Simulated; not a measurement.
Question: Coulomb parameter of the 4f shell of the promethium ion Pm2+ in the model configuration [Xe] 4f3 6p2, as a second difference U = [E(n + 0.5) + E(n - 0.5) - 2 E(n)] / (0.5)^2 with all orbitals relaxed. "Bare": the charge of the atom changes with n. "Screened": the 6p shell takes up the change at fixed total charge, which measures U(4f,4f) + U(6p,6p) - 2 U(4f,6p). Method: scalar-relativistic Kohn-Sham, PBE, spin-unpolarised, spherical densities, finite nucleus; Fermi nuclear charge, rms radius 4.962 fm; computed with a radial shooting solver on a logarithmic mesh with Libxc functionals. Estimate both.

Answer: U(bare) = 18.353 eV, U(screened by 6p) = 9.587 eV, against the Slater integral F0(4f,4f) = 28.617 eV with frozen orbitals.

Timing: 5 timed runs behind this took 0.14 s of wall time each, on one thread (processor not recorded).
